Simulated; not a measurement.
Au V, 75 electrons, occupied as [Kr] 4d10 4f14 5s2 5p5.5 5d7 6s0.5 (fractional occupations, a model configuration).

Method: scalar-relativistic Kohn-Sham, AM05, spin-polarised, spherical densities, finite nucleus; open shells are filled with parallel spins first (spin-orbit coupling, left out, can overturn this in heavy ions); Fermi nuclear charge, rms radius 5.4371 fm; computed with a radial shooting solver on a logarithmic mesh with Libxc functionals.

Energy parts (eV):
| part | energy |
|---|---|
| total | -516806.44 |
| kinetic | 577803.73 |
| electron-nucleus | -1281747.83 |
| Hartree | 196669.80 |
| exchange-correlation | -9532.14 |

Orbitals (lengths in bohr, moments of r in powers of bohr; r(90%) holds 90 % of the orbital's charge):
| orbital | occ. | eigenvalue (eV) | r(90%) |
|---|---|---|---|
| 1s up | 1 | -80737.90 | 0.0309 |
| 1s down | 1 | -80737.81 | 0.0309 |
| 2s up | 1 | -14295.06 | 0.111 |
| 2s down | 1 | -14294.74 | 0.111 |
| 2p up | 3 | -12373.82 | 0.105 |
| 2p down | 3 | -12373.53 | 0.105 |
| 3s up | 1 | -3417.042 | 0.270 |
| 3s down | 1 | -3416.849 | 0.270 |
| 3p up | 3 | -2859.533 | 0.277 |
| 3p down | 3 | -2859.326 | 0.277 |
| 3d up | 5 | -2262.259 | 0.260 |
| 3d down | 5 | -2261.990 | 0.260 |
| 4s up | 1 | -785.3939 | 0.584 |
| 4s down | 1 | -785.0331 | 0.584 |
| 4p up | 3 | -602.4385 | 0.629 |
| 4p down | 3 | -602.0730 | 0.629 |
| 4d up | 5 | -382.4910 | 0.684 |
| 4d down | 5 | -382.0557 | 0.684 |
| 4f up | 7 | -138.0854 | 0.800 |
| 4f down | 7 | -137.4804 | 0.796 |
| 5s up | 1 | -164.6969 | 1.31 |
| 5s down | 1 | -162.4216 | 1.31 |
| 5p up | 3 | -115.2576 | 1.51 |
| 5p down | 2.5 | -112.6236 | 1.51 |
| 5d up | 5 | -58.4525 | 2.02 |
| 5d down | 2 | -55.5548 | 2.04 |
| 6s up | 0.5 | -46.5254 | 2.99 |
| 6s down | 0 | -44.3687 | 3.05 |

The highest occupied level is 6s up at -46.525 eV. The spin density at the nucleus is 125.4 e/bohr^3 (1s -1.1, 2s -1.7, 3s 0.1, 4s 1.8, 5s -18.7, 6s 145.1).

Timing: the calculation behind this took 0.23 s (wall time) on one thread (processor not recorded).
